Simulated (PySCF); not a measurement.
C3H9B, triplet, at a GFN2-xTB geometry (a higher spin typed on purpose: for a closed-shell molecule this is an excited state); PBE/6-31G run with PySCF.

A correct input:

Here is a job for PySCF.
```python
from pyscf import gto, scf, dft

mol = gto.M(
    atom='''
B     0.056504    0.394173    0.342159
C     1.419549   -0.135185   -0.483721
H     1.238968   -1.032474   -1.071874
H     2.089372   -0.364748    0.339334
H     1.851268    0.630049   -1.116933
C    -0.565838   -0.649724    1.372868
H    -0.798117   -1.618881    0.914106
H    -1.492852   -0.288875    1.822015
H     0.102065   -0.855387    2.211265
C    -0.856706    0.673337   -1.039255
H    -1.793042    1.014279   -0.608193
H    -1.028166   -0.227191   -1.625182
H    -0.434045    1.441789   -1.674678
''',
    basis='6-31g',
    charge=0,
    spin=2,
    verbose=5,
)

mf = dft.UKS(mol)
mf.xc = 'pbe'
mf.kernel()
```

It converges to -144.17886 Eh.

Edit:
```diff
     spin=2,
+    max_memory=4,
 )
```

Problem. Predict the outcome of the edited job.

Solution. max_memory was typed in GB, but PySCF reads MB. The program accepts it and gives the same energy as the correct input, -144.17886 Eh, so here the slip does no harm.

Edit:
```diff
     atom='''
-B     0.056504    0.394173    0.342159
-C     1.419549   -0.135185   -0.483721
-H     1.238968   -1.032474   -1.071874
-H     2.089372   -0.364748    0.339334
-H     1.851268    0.630049   -1.116933
-C    -0.565838   -0.649724    1.372868
-H    -0.798117   -1.618881    0.914106
-H    -1.492852   -0.288875    1.822015
-H     0.102065   -0.855387    2.211265
-C    -0.856706    0.673337   -1.039255
-H    -1.793042    1.014279   -0.608193
-H    -1.028166   -0.227191   -1.625182
-H    -0.434045    1.441789   -1.674678
+B     0.10677629    0.74487841    0.64658591
+C     2.68255802   -0.25546168   -0.91410049
+H     2.34130995   -1.95109224   -2.02554787
+H     3.94834013   -0.68927365    0.64124766
+H     3.49838969    1.19062098   -2.11069798
+C    -1.06927796   -1.22779957    2.59434375
+H    -1.50822283   -3.05924219    1.72741016
+H    -2.82108176   -0.54589443    3.44310955
+H     0.19287579   -1.61644712    4.17868448
+C    -1.61893943    1.27242303   -1.96390751
+H    -3.38835897    1.91670964   -1.14931903
+H    -1.94295168   -0.42932968   -3.07114837
+H    -0.82022553    2.72458589   -3.16468267
 ''',
```

Problem. What does the program do after this edit?

Solution. Coordinates in bohr were typed where the program reads ångström. The run doesn't converge: `SCF not converged.`.

Edit:
```diff
 mf = dft.UKS(mol)
-mf.xc = 'pbe'
+mf.XC = 'pbe'
 mf.kernel()
```

Problem. Predict the outcome of the edited job.

Solution. The functional was set on a name that is no attribute, so the default LDA ran. The run ends without an error, but with the wrong result: -142.94186 Eh against -144.17886 Eh for the correct input (776.2 kcal/mol). Signs: functional in use LDA,VWN in place of pbe.

Edit:
```diff
     atom='''
-B     0.056504    0.394173    0.342159
-C     1.419549   -0.135185   -0.483721
-H     1.238968   -1.032474   -1.071874
-H     2.089372   -0.364748    0.339334
-H     1.851268    0.630049   -1.116933
-C    -0.565838   -0.649724    1.372868
-H    -0.798117   -1.618881    0.914106
-H    -1.492852   -0.288875    1.822015
-H     0.102065   -0.855387    2.211265
-C    -0.856706    0.673337   -1.039255
-H    -1.793042    1.014279   -0.608193
-H    -1.028166   -0.227191   -1.625182
-H    -0.434045    1.441789   -1.674678
+B     0.05650358    0.39417268    0.34215853
+C     1.41954857   -0.13518450   -0.48372115
+H     1.23896787   -1.03247355   -1.07187377
+H     2.08937162   -0.36474791    0.33933365
+H     1.85126810    0.63004949   -1.11693327
+C    -0.56583753   -0.64972355    1.37286759
+H    -0.79811715   -1.61888125    0.91410609
+H    -1.49285218   -0.28887489    1.82201511
+H     0.10206547   -0.85538698    2.21126460
+C    -0.85670585    0.67333727   -1.03925510
+C    -0.85670585    0.67333727   -1.03925510
+H    -1.79304235    1.01427906   -0.60819344
+H    -1.02816575   -0.22719148   -1.62518173
+H    -0.43404466    1.44178876   -1.67467795
 ''',
```

Problem. Predict the outcome of the edited job.

Solution. The line of atom 10 was pasted twice. The program stops before any SCF cycle: `RuntimeError: Ill geometry`.
